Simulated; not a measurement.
Consider the cleavage of the B–Si bond: `CB[SiH2]SC` + `C[SiH2]N` → `CBN[SiH2]C` + `CS[SiH3]`.

Gas-phase electronic energies from the program, PBE0-D4/def2-TZVP geometries. CBS: MP2 limit from def2 TZ/QZ plus the TZ coupled-cluster correction, frozen cores. Functionals use def2-TZVPP. One conformer a species, not always the lowest.

Is it downhill or uphill in electronic energy at CCSD(T)/CBS, and by how much? (Best estimate.)

The calculation gave: Downhill: ΔE = -1.59 eV.

What do these levels give: revPBE-D4, BLYP-D4, r2SCAN-D4, r2SCAN0-D4, revPBE, r2SCAN0, BHLYP, LC-ωPBE, HF/def2-SVP, CCSD/def2-SVP, SCS-MP2/def2-TZVPP, SCS-MP2/def2-QZVPP? (Best estimate.)

The program gave: revPBE-D4 -1.52, BLYP-D4 -1.60, r2SCAN-D4 -1.58, r2SCAN0-D4 -1.59, revPBE -1.45, r2SCAN0 -1.58, BHLYP -1.63, LC-ωPBE -1.54, HF/def2-SVP -1.73, CCSD/def2-SVP -1.79, SCS-MP2/def2-TZVPP -1.67, SCS-MP2/def2-QZVPP -1.65 eV.

Largest T1 diagnostic among the species: 0.011.

At CCSD(T), def2-SVP lies −0.22 eV from the extrapolated value and def2-TZVPP −0.03 eV. From BLYP to BHLYP (50 % exact exchange), in def2-TZVPP and without D4, ΔE moves by −0.07 eV. Leaving LDA and LC-ωPBE aside and taking each functional with its dispersion term where it has one, the values, not all of them listed here, spread over 0.13 eV, from CAM-B3LYP-D4 to PBE-D4. LDA lies −0.11 eV from PBE without D4.

Wall times of runs on species here (9 to 15 atoms): BLYP-D4/def2-TZVPP single point (4 runs), 1 to 3.7 s each; CCSD(T)/def2-TZVPP single point (4 runs), 16 s to 13 min each. They ran on 2 to 4 threads of Arm Neoverse V2 (where recorded). Some hosts were shared, so the times are rough. The program was a development build.
